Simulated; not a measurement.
Isolated molecules relaxed with PBE0-D4/def2-TZVP; ΔE leaves out vibrations. CCSD(T)/CBS adds triple-zeta CCSD(T) − MP2 to the extrapolated MP2 energy (def2 sets, frozen cores). This one scheme is used for every species. Functionals use def2-TZVPP. B3LYP here is the variant with VWN-RPA as its local correlation; programs differ in this. One conformer a species, not always the lowest. Close contacts that the SMILES don't draw, and that count in the energies: Cl···Al 2.53 Å in `[AlH2][SiH2][SiH2]Cl`.

Reaction (cleavage of the Si–Al bond): `[AlH2][SiH2][SiH2]Cl` + CH₃OH → `CO[SiH2][SiH2]Cl` + `[AlH3]`

Problem. Is it downhill or uphill in electronic energy at CCSD(T)/CBS, and by how much? (Estimate.)

Solution. The calculation gave: Downhill: ΔE = -41.1 kJ/mol.

Problem. What do these levels give: LDA (SPW92), PBE-D4, r2SCANh-D4, ωB97M-V, PBE, B3LYP, BHLYP, CAM-B3LYP, CCSD/def2-SVP, SCS-MP2/def2-TZVPP, CCSD/def2-TZVPP, CCSD/CBS(def2)? (Best estimate.)

Solution. Computed: LDA (SPW92) -7.2, PBE-D4 -13.6, r2SCANh-D4 -33.2, ωB97M-V -42.1, PBE -16.1, B3LYP -52.9, BHLYP -63.2, CAM-B3LYP -59.6, CCSD/def2-SVP -34.1, SCS-MP2/def2-TZVPP -57.1, CCSD/def2-TZVPP -48.1, CCSD/CBS(def2) -47.9 kJ/mol.

Largest T1 diagnostic among the species: 0.012.

From BLYP to BHLYP (50 % exact exchange), in def2-TZVPP and without D4, ΔE moves by −12.7 kJ/mol. The D4 term adds +4.6 kJ/mol with B3LYP and +2.2 kJ/mol with PBE0; it sums over pairs of atoms, weighted by their polarisabilities, and B3LYP, whose exchange is more repulsive, gets the larger term. In def2-TZVPP, CCSD(T) changes the Hartree–Fock value by +45.7 kJ/mol (the triples alone add +6.9 kJ/mol) and MP2 changes it by +39.3 kJ/mol.

Wall times of runs on species here (4 to 12 atoms): CCSD(T)/def2-SVP single point (4 runs), 0.15 to 6.5 s each; r2SCANh-D4/def2-TZVPP single point (4 runs), 0.7 to 9.5 s each; wB97M-V/def2-TZVPP single point (4 runs), 1.4 to 20 s each; CCSD(T)/def2-TZVPP single point (4 runs), 0.85 s to 6.7 min each. They ran on 2 to 4 threads of Arm Neoverse V1 or Arm Neoverse V2 (where recorded). Some hosts were shared with other jobs. The program was a development build.
